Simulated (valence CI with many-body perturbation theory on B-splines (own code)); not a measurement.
**E1 line list for Ac⁸⁺**

Computed by configuration interaction combined with many-body perturbation theory (CI+MBPT): three valence electrons over a frozen Dirac-Fock core [Xe] 4f14 5d10, radial functions for each j: 8 s, 8 p, 9 d, 9 f, 6 g, 3 h, 2 i, with the one-electron correlation potential Σ1 (screened to all orders), the two-electron term Σ2, the three-electron term Σ3, Breit, model QED; selected single and double excitations, second order for the rest, scaled by the run's own slope (own B-spline code, finite nucleus).

No measured levels were compared; by estimate levels hold to about 250 cm⁻¹ or 0.2 % of their energy and the worst to 1 %, as in measured heavy ions of charge 2 to 7; those with d or f electrons hold less well. Core correlation moves these levels by up to 16000 cm⁻¹, and in measured spectra 5 to 20 % of such shifts remained as error; rates that hang on mixing are uncertain with them. The list stops below the first excitations out of the core.

Lines 51 to 100 of 202 in falling wavelength, among levels below 428590 cm⁻¹, chosen from the strongest by gf and those to the six lowest levels. Wavelengths and rates use the calculated energies, so an error of 600 cm⁻¹ moves a line at 1400 Å by 0.84 % and its rate by three times that or more. Electric multipoles are in the length gauge, E1 and E2 with the static RPA response of the core. Weak lines are less certain than strong ones. Lines between different terms over intervals too small for the method are left out, as are lines whose strength nearly cancels. The highest levels of a list are the least certain.

Levels are named by their leading jj configuration (3d3/2^4 stands for four electrons in 3d with j = 3/2), which in mixed levels can hold well under half, so a name can repeat and another be missing. Letters in brackets count levels of one name in rising energy.

| λ vac (Å) | Upper | Lower | A (s⁻¹) | S (a.u.) |
| --- | --- | --- | --- | --- |
| 1400 | (6s 6p1/2 6d3/2) J=3/2 [a] | (5f7/2 6s 6p1/2) J=5/2 [b] | 1.33e+06 | 7.22e-03 |
| 1273 | (6s 6p1/2 6d3/2) J=5/2 | (5f7/2 6s 6p1/2) J=5/2 [b] | 2.07e+07 | 1.27e-01 |
| 1273 | (6s 6p1/2 6d3/2) J=5/2 | (5f7/2 6s 6p1/2) J=7/2 [c] | 1.21e+07 | 7.36e-02 |
| 1246 | (6s 6p1/2 6d3/2) J=3/2 [a] | (5f5/2 6s 6p1/2) J=3/2 | 2.32e+07 | 8.85e-02 |
| 1220 | (6s 6p1/2 6d3/2) J=3/2 [a] | (5f7/2 6s 6p1/2) J=5/2 [a] | 4.24e+05 | 1.52e-03 |
| 1160 | (6s 6p3/2^2) J=5/2 | (5f7/2 6s^2) J=7/2 | 1.61e+08 | 7.44e-01 |
| 1145 | (6s 6p1/2 6d3/2) J=5/2 | (5f5/2 6s 6p1/2) J=3/2 | 4.32e+06 | 1.92e-02 |
| 1139 | (6p1/2^2 6p3/2) J=3/2 | (6s^2 6d3/2) J=3/2 | 1.86e+06 | 5.44e-03 |
| 1124 | (6s 6p1/2 6d5/2) J=5/2 | (5f7/2 6s 6p1/2) J=5/2 [b] | 4.85e+06 | 2.04e-02 |
| 1124 | (6s 6p1/2 6d5/2) J=5/2 | (5f7/2 6s 6p1/2) J=7/2 [c] | 4.41e+07 | 1.85e-01 |
| 1123 | (6s 6p1/2 6d3/2) J=5/2 | (5f7/2 6s 6p1/2) J=5/2 [a] | 5.34e+07 | 2.24e-01 |
| 1104 | (6s 6p3/2^2) J=5/2 | (5f5/2 6s^2) J=5/2 | 1.21e+07 | 4.82e-02 |
| 1082 | (6s 6p1/2 6d3/2) J=3/2 [b] | (5f7/2 6s 6p1/2) J=5/2 [b] | 2.78e+08 | 6.94e-01 |
| 1070 | (6s 6p1/2 6d3/2) J=3/2 [a] | (6s 6p3/2^2) J=3/2 | 2.57e+05 | 6.21e-04 |
| 1070 | (6s 6p1/2 6d3/2) J=5/2 | (5f7/2 6s 6p1/2) J=7/2 [b] | 2.58e+08 | 9.35e-01 |
| 1058 | (6p1/2^2 6p3/2) J=3/2 | (6s 6p3/2^2) J=5/2 | 3.00e+06 | 7.00e-03 |
| 1029 | (6s 6p1/2 6d3/2) J=3/2 [a] | (5f5/2 6s 6p1/2) J=5/2 | 9.20e+08 | 1.98e+00 |
| 1027 | (6s^2 6d3/2) J=3/2 | (5f5/2 6s^2) J=5/2 | 5.72e+08 | 1.22e+00 |
| 1023 | (6s 6p1/2 6d5/2) J=5/2 | (5f5/2 6s 6p1/2) J=3/2 | 6.67e+06 | 2.12e-02 |
| 1015 | (6s 6p1/2 6d3/2) J=5/2 | (5f7/2 6s 6p1/2) J=7/2 [a] | 4.39e+08 | 1.36e+00 |
| 1005 | (6s 6p1/2 6d5/2) J=5/2 | (5f7/2 6s 6p1/2) J=5/2 [a] | 1.35e+07 | 4.05e-02 |
| 994.8 | (6s 6p1/2 6d3/2) J=5/2 | (6s 6p3/2^2) J=3/2 | 4.42e+06 | 1.29e-02 |
| 988.0 | (6s 6p1/2 6d3/2) J=3/2 [b] | (5f5/2 6s 6p1/2) J=3/2 | 9.55e+07 | 1.82e-01 |
| 971.4 | (6s 6p1/2 6d3/2) J=3/2 [b] | (5f7/2 6s 6p1/2) J=5/2 [a] | 3.15e+08 | 5.70e-01 |
| 969.2 | (6s 6p1/2 6d3/2) J=1/2 | (5f5/2 6s 6p1/2) J=3/2 | 1.26e+09 | 1.14e+00 |
| 962.7 | (6s 6p1/2 6d5/2) J=5/2 | (5f7/2 6s 6p1/2) J=7/2 [b] | 3.53e+08 | 9.31e-01 |
| 959.1 | (6s 6p1/2 6d3/2) J=5/2 | (5f5/2 6s 6p1/2) J=5/2 | 4.47e+07 | 1.17e-01 |
| 952.7 | (6s 6p1/2 6d3/2) J=3/2 [a] | (6s^2 6d5/2) J=5/2 | 3.17e+07 | 5.41e-02 |
| 918.3 | (6s 6p1/2 6d5/2) J=5/2 | (5f7/2 6s 6p1/2) J=7/2 [a] | 6.15e+08 | 1.41e+00 |
| 915.0 | (6s^2 7p1/2) J=1/2 | (6s 6p3/2^2) J=3/2 | 1.06e+08 | 8.00e-02 |
| 912.5 | (6s^2 6d5/2) J=5/2 | (5f7/2 6s^2) J=7/2 | 5.37e+08 | 1.21e+00 |
| 910.7 | (6s^2 7p1/2) J=1/2 | (6s 6p3/2^2) J=1/2 | 4.43e+07 | 3.30e-02 |
| 901.5 | (6s 6p1/2 6d5/2) J=5/2 | (6s 6p3/2^2) J=3/2 | 1.68e+07 | 3.64e-02 |
| 892.5 | (6s 6p1/2 6d3/2) J=5/2 | (6s^2 6d5/2) J=5/2 | 6.23e+04 | 1.31e-04 |
| 877.0 | (6s^2 6d5/2) J=5/2 | (5f5/2 6s^2) J=5/2 | 7.84e+06 | 1.57e-02 |
| 874.0 | (6s 6p1/2 6d3/2) J=3/2 [b] | (6s 6p3/2^2) J=3/2 | 6.06e+07 | 7.98e-02 |
| 872.1 | (6s 6p1/2 6d5/2) J=5/2 | (5f5/2 6s 6p1/2) J=5/2 | 4.21e+07 | 8.28e-02 |
| 870.1 | (6s 6p1/2 6d3/2) J=3/2 [b] | (6s 6p3/2^2) J=1/2 | 3.06e+06 | 3.97e-03 |
| 859.3 | (6s 6p1/2 6d3/2) J=1/2 | (6s 6p3/2^2) J=3/2 | 8.21e+07 | 5.14e-02 |
| 855.5 | (6s 6p1/2 6d3/2) J=1/2 | (6s 6p3/2^2) J=1/2 | 2.40e+07 | 1.49e-02 |
| 852.0 | (5f5/2 6s 6p1/2) J=5/2 | (5f7/2 6s^2) J=7/2 | 5.43e+07 | 9.95e-02 |
| 846.4 | (6s 6p1/2 6d3/2) J=3/2 [b] | (5f5/2 6s 6p1/2) J=5/2 | 1.45e+05 | 1.74e-04 |
| 823.5 | (6s 6p1/2 6p3/2) J=3/2 [a] | (6s^2 6p3/2) J=3/2 | 8.61e+07 | 9.49e-02 |
| 822.4 | (6s 6p1/2 6d3/2) J=3/2 [a] | (6s^2 6d3/2) J=3/2 | 2.19e+07 | 2.40e-02 |
| 821.1 | (5f5/2 6s 6p1/2) J=5/2 | (5f5/2 6s^2) J=5/2 | 1.13e+08 | 1.85e-01 |
| 816.7 | (6s 6p1/2 6d5/2) J=5/2 | (6s^2 6d5/2) J=5/2 | 1.73e+06 | 2.79e-03 |
| 812.1 | (5f7/2 6s 6p1/2) J=7/2 [a] | (5f7/2 6s^2) J=7/2 | 5.58e+03 | 1.18e-05 |
| 796.6 | (6s 6p3/2^2) J=3/2 | (5f5/2 6s^2) J=5/2 | 2.86e+07 | 2.86e-02 |
| 794.1 | (6s 6p1/2 6d3/2) J=3/2 [b] | (6s^2 6d5/2) J=5/2 | 2.14e+06 | 2.11e-03 |
| 783.9 | (5f7/2 6s 6p1/2) J=7/2 [a] | (5f5/2 6s^2) J=5/2 | 1.69e+08 | 3.22e-01 |

Timing: the calculation behind this took 2.7 min of wall time on one thread of Intel Xeon at 2.3 GHz. The host was shared, so the time is rough.
